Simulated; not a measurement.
Consider the cleavage of the B–Al bond: `[BH2][AlH][CH3]` + `NCS` → `BSCN` + `[CH3][AlH2]`.

Calculated with an electronic-structure code (gas phase, PBE0-D4/def2-TZVP geometries, no zero-point term in ΔE). CBS: MP2 limit from def2 TZ/QZ plus the TZ coupled-cluster correction, frozen cores. This one scheme is used for every species. DFT in def2-TZVPP. Each species was taken in one conformer, which may not be the lowest.

`[BH2][AlH][CH3]`:

Z-matrix (Å, degrees):
```
C
Al 1 1.960
H 1 1.092 2 114.1
H 1 1.096 2 109.7 3 120.9
H 1 1.095 2 110.6 3 -122.2
B 2 2.119 1 123.3 3 -6.9
H 2 1.599 1 117.7 3 173.7
H 6 1.201 2 123.2 1 90.5
H 6 1.201 2 123.0 1 -89.9
```

`NCS`:

```xyz
8

N    -0.485    1.030   -0.011
C     0.366   -0.091   -0.336
S     1.071   -0.882    1.132
H    -0.801    1.491   -0.857
H    -1.304    0.726    0.501
H     1.230    0.277   -0.894
H    -0.099   -0.880   -0.939
H     0.020   -1.671    1.405
```

`BSCN`:

```xyz
10

B    -1.528   -0.381   -1.201
S     0.204   -0.175   -1.416
C     0.866   -0.282    0.279
N     0.507    0.880    1.053
H    -2.194   -0.322   -2.189
H    -1.987   -0.587   -0.121
H     1.943   -0.446    0.144
H     0.443   -1.170    0.748
H     0.947    1.714    0.686
H     0.798    0.769    2.017
```

`[CH3][AlH2]`:

Cartesian coordinates in Å:
```
C 0.634 0.424 -0.468
Al -0.747 -0.476 0.574
H 1.571 0.537 0.084
H 0.865 -0.170 -1.361
H 0.317 1.409 -0.821
H -0.355 -1.522 1.707
H -2.286 -0.202 0.286
```

```
             level  ΔE (kJ/mol)
           PBE0-D4       -139.3
          PBE-QIDH       -142.1
RPA@PBE/def2-TZVPP       -136.2
     MP2/CBS(def2)       -148.4
```

Q: What does CCSD(T)/CBS give? (Best estimate.)

A: Computed: -138.0 kJ/mol. The listed levels differ from it by -1.3, -4.1, 1.8, -10.4 kJ/mol.

Largest T1 diagnostic among the species: 0.013.

The D4 term adds −3.9 kJ/mol with B3LYP and −2.0 kJ/mol with PBE0; it sums over pairs of atoms, weighted by their polarisabilities, and B3LYP, whose exchange is more repulsive, gets the larger term. Leaving LDA and LC-ωPBE aside and taking each functional with its dispersion term where it has one, the values, not all of them listed here, spread over 16.4 kJ/mol, from B97M-V to ωB97X-V. LDA lies −11.0 kJ/mol from PBE without D4.

B3LYP here is the variant with VWN-RPA as its local correlation; programs differ in this.

CCSD(T)/CBS has its own doubt, a few kJ/mol and more with outer-core shells, so smaller differences from it don't rank the levels.

Wall-clock times of runs on species here (7 to 10 atoms): PBE0-D4/def2-TZVPP single point (4 runs), 1.2 to 3.4 s each; LC-wPBE/def2-TZVPP single point (3 runs), 1.6 to 3.1 s each; wB97X-V/def2-TZVPP single point (4 runs), 3.4 to 10 s each; PBE0-D4/def2-TZVP relaxation (4 runs), 4.3 to 71 s each; CCSD(T)/def2-TZVPP single point (4 runs), 6 to 89 s each; PBE0-D4/def2-TZVP vibrational analysis (4 runs), 36 s to 2.4 min each. They ran on 2 threads of Arm Neoverse V1 or Arm Neoverse V2 (where recorded). Some hosts were shared with other jobs. The program was a development build.
